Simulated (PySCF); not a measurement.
Bh⁹²⁺: ionisation energy

Bh⁹²⁺ [Ne] 3s2 3p3 (4S) → Bh⁹³⁺ [Ne] 3s2 3p2 (3P), as a difference of total energies. Calculation: PySCF 2.14, in an uncontracted even-tempered set (16 s from 39 bohr⁻², ratio 2.5; 13 p from 51 bohr⁻², ratio 2.5; 4 d from 190 bohr⁻², ratio 2.7; 4 f from 280 bohr⁻², ratio 2.7); scalar relativity by spin-free X2C-1e. Correlated levels: outer shells: 1s2 frozen; virtual orbitals above 40 to 60 times the deepest correlated orbital energy dropped. The calculations carry no spin-orbit coupling.

```
                method  ionisation energy (eV)
                   UHF                 15175.0
                   LDA                 15172.0
                   PBE                 15174.7
                r2SCAN                 15177.7
               r2SCANh                 15177.6
                   M06                 15175.7
SCS-MP2 (outer shells)                 15175.7
```

Question: Estimate what PBE0 gives.

Answer: 15175.1 eV, closest to UHF among the rows shown.

Question: Estimate what MP2 (outer shells) gives.

Answer: 15176.0 eV, closest to SCS-MP2 (outer shells) among the rows shown.

Spin-orbit coupling is strong in these open shells (close to jj coupling). The scalar numbers leave it out and a first-order estimate fails, so it can dominate the gap to the real levels.

The ground level that NIST lists for one species does not belong to the high-spin term computed here, so part of any gap is the choice of state.

Breit and QED terms and the two-electron picture change are absent.

For comparison: 14500 ± 400 eV (theoretical estimate listed by NIST; NIST Atomic Spectra Database, ionization energies).
